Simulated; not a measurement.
## Which isomer of CH5NSZn gives these data?

These gas-phase data were calculated for one isomer of CH5NSZn at B3LYP-D3(BJ)/def2-SVP (harmonic, unscaled wavenumbers; equilibrium rotational constants with average atomic masses):

| Property | Result |
| --- | --- |
| rotational constants | 13.92, 1.802, 1.626 GHz |
| all wavenumbers above 1500 cm⁻¹ | 3600, 3515, 3142, 3137, 3041, 1535 |
| dipole moment | 2.42 D (PBE0/def2-TZVPD) |

Candidates:

(1) `C[NH][Zn][SH]`, a singlet
(2) `C[S][Zn][NH2]`, a singlet

**Question.** Which structure fits?

**Answer.** Candidate (2). No mode falls between 2500 and 2800 cm⁻¹, where the S–H stretch of (1) would stand.

The same quantities for all candidates:

```tsv
	rotational constants (GHz)	wavenumbers above 1500 cm⁻¹	dipole (D)	E above the lowest, B3LYP-D3(BJ)/def2-SVP (kcal/mol)
(1)	28.51, 1.516, 1.469	3567, 3070, 2995, 2938, 2657	1.85	1.2
(2)	13.92, 1.802, 1.626	3600, 3515, 3142, 3137, 3041, 1535	2.42	0.0
```

Harmonic stretches to hydrogen usually lie a few per cent above observed fundamentals. Programs: an electronic-structure code.

Run times: 6 timed runs behind this (inputs of 9 atoms) needed 6.6 to 80 s of wall time each (median 17 s), on 2 threads of Arm Neoverse V2. Launch command: `dft run input.yaml --threads 2 --pin off --max-ram 4350MiB --events-out events.jsonl --progress --plain --runs-dir runs`. The hosts were shared with other jobs. The program was a development build.
